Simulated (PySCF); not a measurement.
Species: Cu(py)Me, C6H8CuN (singlet state).
SMILES: `[CH3][Cu]<-[n]1ccccc1`

The closed-shell ground state was solved at several levels (PySCF, density fitting, gas phase, non-relativistic). Geometry: PBE0-D3(BJ)/def2-SVP; no solvent, vibrations or thermal averaging.

```
                          level  basis functions  total energy (Eh)  HOMO (eV)  LUMO (eV)  gap (eV)  dipole (D)
B3LYP/pcSseg-1 (pcSseg-2 on Cu)              232         -1928.8121      -5.14      -2.07      3.07        7.58
 PBE0/pcSseg-1 (pcSseg-2 on Cu)              232         -1928.1527      -5.29      -1.91      3.38        7.71
  PBE/pcSseg-1 (pcSseg-2 on Cu)              232         -1928.1496      -4.34      -2.70      1.64        6.80
     PBE/pcJ-1 (pcSseg-1 on Cu)              314         -1927.9778      -4.27      -2.67      1.60        6.80
```

Task: What might CAM-B3LYP/def2-SVPD (238 basis functions) give for the same quantities?

Result: Total energy -1928.2528 Eh, HOMO -6.64 eV, LUMO -0.89 eV, gap 5.75 eV, dipole 8.11 D.

Task: Over all these levels, which gives the widest orbital gap and which the narrowest?

Result: CAM-B3LYP/def2-SVPD (range-separated hybrid) has the widest, 5.75 eV, and PBE/pcJ-1 (pcSseg-1 on Cu) (GGA) the narrowest, 1.60 eV. Functional and basis both differ between the two, so the spread mixes both effects.

Task: In the pcSseg-1 (pcSseg-2 on Cu) basis, how does the gap go with the fixed share of exact exchange?

Result: PBE (0 %) 1.64 eV; B3LYP (20 %) 3.07 eV; PBE0 (25 %) 3.38 eV. Each rise in the share widens the gap here.

Task: How far do the dipole and the HOMO energy spread over the levels?

Result: The dipole runs from 6.80 to 8.11 D (mean 7.40 D) and the HOMO from -6.64 to -4.27 eV.

Wall times with 16 atoms in the input: B3LYP/pcSseg-1 Cu:pcSseg-2 NMR shielding, 49 s; PBE0/pcSseg-1 Cu:pcSseg-2 NMR shielding, 64 s; PBE/pcSseg-1 Cu:pcSseg-2 NMR shielding, 78 s; PBE/pcJ-1 Cu:pcSseg-1 indirect spin-spin coupling, 1.7 min; TDDFT CAM-B3LYP/def2-SVPD, 1.8 min. They ran on one thread of Arm Neoverse V1. The times give a sense of scale, and aren't a controlled comparison. The hosts were shared with other jobs, which can slow a run.
